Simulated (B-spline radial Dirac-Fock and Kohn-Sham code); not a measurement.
Calculated with an atomic code on a B-spline grid, using ΔSCF Dirac-Fock with Breit, self-energy and vacuum polarisation, finite nucleus, configuration average. Free neutral atoms.

Question: Order these X-ray lines by photon energy, lowest first.
A. Po Kα2
B. Os Kβ1
C. Bk Kα2
D. No Kα2
E. Pt Kβ2''
F. Bi Kβ2''

Answer: B (71404.4 eV), A (76856.6 eV), E (77774.9 eV), F (89708.9 eV), C (107179.0 eV), D (120943.9 eV).
